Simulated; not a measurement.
A set of 12 reactions (redistribution), with CCSD(T)/CBS values in kJ/mol:

| reaction | ΔE |
| --- | --- |
| `FCS[SiH2]Cl` + `CN([SiH3])[SiH2]Cl` → `CN([SiH2]Cl)[SiH2]Cl` + `FCS[SiH3]` | -9.6 |
| `C[CH]1[CH2][Al]1[CH3]` + `F[SiH](S)S` → `C[CH]1[CH2][AlH]1` + `CS[SiH](F)S` | 54.4 |
| `[CH3][Ga]([NH2])[NH2]` + `CO[Si]Cl` → `C[O][Ga]([NH2])[NH2]` + `C[Si]Cl` | 106.0 |
| `[F][Al]([SH])[Br]` + `OC[SiH2][SiH3]` → `[F][Al]([SiH3])[SH]` + `OC[SiH2]Br` | 47.3 |
| `C[O][In]([SH])[O]C` + `C[SiH](N)[SeH]` → `C[O][In]([NH2])[SH]` + `CO[SiH](C)[SeH]` | -40.6 |
| `CC(C)O[Si]F` + `C[N](C)[InH][SH]` → `CC(C)O[SiH]` + `C[N](C)[In]([F])[SH]` | 142.1 |
| `C=C[Te][SiH3]` + `C[SiH2][GeH3]` → `C[SiH2][Te][SiH3]` + `C=[CH][GeH3]` | -73.3 |
| `FB([SiH3])C[SiH3]` + `FC1[SiH2][Te]1` → `[SiH3]C1[SiH2][Te]1` + `FB(F)C[SiH3]` | -315.1 |
| `CCO[Si](C)(OCC)OCC` + `[CH3][GeH]([F])[F]` → `CCO[Si](C)(C)OCC` + `CC[O][GeH]([F])[F]` | 71.0 |
| `[NH2][Al]([OH])[SiH3]` + `CO[SiH](Cl)SC` → `C[O][Al]([OH])[SiH3]` + `CS[SiH](N)Cl` | -2.0 |
| `FCS[SiH2]Cl` + `O[SiH2][AlH2]` → `O[SiH2][SiH2]Cl` + `FC[S][AlH2]` | -68.4 |
| `C[SiH2]C=C(F)F` + `[AlH2][S][SiH3]` → `C[SiH2]S[SiH3]` + `FC(F)=[CH][AlH2]` | 41.0 |

Gas-phase electronic energies from the program, PBE0-D4/def2-TZVP geometries. CBS: MP2 limit from def2 TZ/QZ plus the TZ coupled-cluster correction, frozen cores. DFT in def2-TZVPP. B3LYP here is the variant with VWN-RPA as its local correlation; programs differ in this. def2 core potentials past Kr. For Br, Ga, Ge, In, Se, Te outer-core shells are correlated without core-valence functions, which leaves a few kJ/mol of doubt a bond. Scalar relativity is left out up to krypton. One conformer a species, not always the lowest. Close contacts that the SMILES don't draw, and that count in the energies: Al···F 2.00 Å in `FC[S][AlH2]`.

Q: Give the mean, mean absolute and largest difference (level minus CCSD(T)/CBS, kJ/mol) for: PBE-D4, r2SCAN-D4, PBE0-D4, ωB97M-V, r2SCAN, B3LYP, HF/def2-TZVPP, MP2/def2-TZVPP, CCSD/def2-TZVPP, CCSD(T)/def2-TZVPP, HF/def2-QZVPP, MP2/def2-QZVPP, MP2/CBS(def2), CCSD/CBS(def2). (Best estimate.)

A: Computed: 
```tsv
level	mean	mean absolute	largest
PBE-D4	3.8	7.1	38.2
r2SCAN-D4	2.2	3.4	16.9
PBE0-D4	2.0	4.2	19.5
ωB97M-V	1.0	2.6	10.4
r2SCAN	2.3	3.6	17.3
B3LYP	4.0	5.0	23.0
HF/def2-TZVPP	-1.3	4.4	-11.8
MP2/def2-TZVPP	-2.1	3.9	-18.8
CCSD/def2-TZVPP	0.0	2.1	-5.4
CCSD(T)/def2-TZVPP	0.0	1.8	-4.3
HF/def2-QZVPP	-1.3	4.3	-12.7
MP2/def2-QZVPP	-2.1	3.8	-19.6
MP2/CBS(def2)	-2.1	3.6	-19.7
CCSD/CBS(def2)	0.0	1.1	-3.1
```

The largest T1 diagnostic in the set is 0.016, for `C[O][In]([SH])[O]C` (customary mark 0.02).

CCSD(T)/CBS is a level of theory with its own doubt, and the functionals carry their triple-zeta basis error, so these figures describe this set and don't rank the functionals.

Wall-clock times of runs on species here (5 to 29 atoms): PBE-D4/def2-TZVPP single point (47 runs), 1 to 17 s each on 2 to 5 threads, plus one NVIDIA H100 GPU for 9 of the runs; r2SCAN-D4/def2-TZVPP single point (47 runs), 1.6 to 26 s each on 2 to 5 threads, plus one NVIDIA H100 GPU for 9 of the runs; wB97M-V/def2-TZVPP single point (47 runs), 3.6 to 44 s each on 2 to 5 threads, plus one NVIDIA H100 GPU for 9 of the runs; MP2/def2-QZVPP single point (46 runs), 4 to 83 s each on 2 to 5 threads, plus one NVIDIA H100 GPU for 9 of the runs; CCSD(T)/def2-TZVPP single point (47 runs), 3.9 s to 20 min each on 2 to 5 threads, plus one NVIDIA H100 GPU for 10 of the runs; CCSD(T)/def2-QZVPP single point, 2.1 min on one NVIDIA H100 GPU, with 2 threads. They ran on various AMD EPYC, Arm Neoverse and Intel Xeon processors (where recorded). Some hosts and some GPUs were shared, and the program was a development build.
